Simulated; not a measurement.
Md28+, 73 electrons, occupied as [Xe] 4f14 5d5.

Method: Dirac Kohn-Sham, relativistic LDA (MacDonald-Vosko exchange, VWN5 correlation), spin-unpolarised, spherical densities, finite nucleus; open shells fill j = l - 1/2 first; Fermi nuclear charge, rms radius 5.89 fm (estimated from 0.836 A^(1/3) + 0.57 fm); computed with a radial shooting solver on a logarithmic mesh with Libxc functionals.

Energy parts (eV):
| part | energy |
|---|---|
| total | -962802.39 |
| kinetic | 1243655.92 |
| electron-nucleus | -2490337.52 |
| Hartree | 295427.47 |
| exchange-correlation | -11548.26 |

Orbitals (lengths in bohr, moments of r in powers of bohr):
orbital  occ.  eigenvalue (eV)  <1/r>       <r^4>      <r^2>      <r>
1s1/2       2        -145326.9  145.4   1.198e-07  0.0002012  0.01188
2s1/2       2        -28805.63  37.64  0.00001540   0.002912  0.04892
2p1/2       2        -27940.08  37.68   8.504e-06   0.001957  0.03901
2p3/2       4        -21889.64  25.33  0.00001903   0.003108  0.05047
3s1/2       2        -8057.640  13.55   0.0005443    0.01888   0.1279
3p1/2       2        -7653.052  13.48   0.0004512    0.01675   0.1193
3p3/2       4        -6220.701  10.19   0.0008078    0.02272   0.1397
3d3/2       4        -5587.100  10.10   0.0004965    0.01681   0.1197
3d5/2       6        -5311.822  9.500   0.0005825    0.01837   0.1255
4s1/2       2        -2704.664  5.848     0.01037    0.08523   0.2745
4p1/2       2        -2514.953  5.747     0.01024    0.08372   0.2709
4p3/2       4        -2119.068  4.615     0.01700     0.1085   0.3091
4d3/2       4        -1819.978  4.455     0.01661     0.1046   0.3014
4d5/2       6        -1749.057  4.244     0.01893     0.1119   0.3122
4f5/2       6        -1354.339  4.025     0.01652    0.09874   0.2922
4f7/2       8        -1334.109  3.947     0.01754     0.1020   0.2972
5s1/2       2        -1160.477  2.785      0.1406     0.3210   0.5363
5p1/2       2        -1078.072  2.695      0.1539     0.3341   0.5462
5p3/2       4        -958.9507  2.292      0.2339     0.4136   0.6084
5d3/2       4        -832.5936  2.147      0.2835     0.4509   0.6331
5d5/2       1        -811.9658  2.075      0.3130     0.4745   0.6497

The highest occupied level is 5d5/2 at -811.97 eV. The density falls to 0.001 e/bohr^3 at r = 1.49 bohr. The electron density at the nucleus is 1.302e+07 e/bohr^3.

Run time: the calculation behind this took 0.14 s of wall time on one thread (processor not recorded).
